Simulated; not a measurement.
Compare A (`O[SiH]1CC=C1F`) with its isomer B (`C/C(F)=C1\O[SiH2]1`).

Program: an electronic-structure code. Geometries: PBE0-D4/def2-TZVP. ΔE: electronic, gas phase. CCSD(T)/CBS adds triple-zeta CCSD(T) − MP2 to the extrapolated MP2 energy (def2 sets, frozen cores). Functionals use def2-TZVPP. B3LYP here is the variant with VWN-RPA as its local correlation; programs differ in this. One conformer a species, not always the lowest.

A:

Z-matrix (Å, degrees):
```
Si
C 1 1.894
C 1 2.340 2 40.3
O 1 1.640 2 121.3 3 121.7
C 1 1.860 2 75.1 3 3.5
H 1 1.481 2 116.7 3 -109.3
H 2 1.093 1 116.2 3 -114.4
H 2 1.093 1 117.3 3 115.1
H 3 1.088 2 126.0 1 173.4
H 4 0.959 1 117.8 2 -50.2
F 5 1.330 1 140.6 2 -178.4
```

B:

Z-matrix (Å, degrees):
```
C
C 1 1.477
H 1 1.094 2 110.6
H 1 1.090 2 109.8 3 -120.4
H 1 1.094 2 110.6 3 119.3
F 2 1.349 1 114.3 3 -59.6
C 2 1.319 1 127.3 3 120.4
O 7 1.420 2 127.9 1 0.0
Si 7 1.763 2 169.2 1 180.0
H 9 1.477 7 122.3 2 81.3
H 9 1.477 7 122.3 2 -81.3
```

Problem. Which is lower in electronic energy at CCSD(T)/CBS, and by how much? (Estimate.)

Solution. Computed: A, by 41.3 kcal/mol.

Problem. Give E(B) − E(A) in kcal/mol with r2SCAN-D4, MP2/def2-TZVPP, B3LYP, B2PLYP, CCSD(T)/def2-TZVPP, ωB97M-V, PBE0-D4. (An estimate is asked.)

Solution. Computed: r2SCAN-D4 37.0, MP2/def2-TZVPP 42.1, B3LYP 36.4, B2PLYP 38.5, CCSD(T)/def2-TZVPP 40.5, ωB97M-V 40.3, PBE0-D4 39.6. None reverses the order clearly.

Largest T1 diagnostic: 0.014.

In def2-TZVPP, CCSD(T) changes the Hartree–Fock value by −2.4 kcal/mol (the triples alone add −0.8 kcal/mol) and MP2 changes it by −0.8 kcal/mol. From PBE to PBE0 (25 % exact exchange), in def2-TZVPP and without D4, E(B) − E(A) moves by +3.9 kcal/mol.

Wall times of runs on species here (11 atoms): PBE0-D4/def2-TZVPP single point (2 runs), 3.2 to 3.5 s each; r2SCAN-D4/def2-TZVPP single point (2 runs), 5.5 to 6 s each; wB97M-V/def2-TZVPP single point (2 runs), 12 to 14 s each; PBE0-D4/def2-TZVP relaxation (2 runs), 35 to 37 s each; CCSD(T)/def2-TZVPP single point (2 runs), 3.9 to 4.4 min each. They ran on 4 threads of Arm Neoverse V1. The hosts were shared with other jobs. The program was a development build.
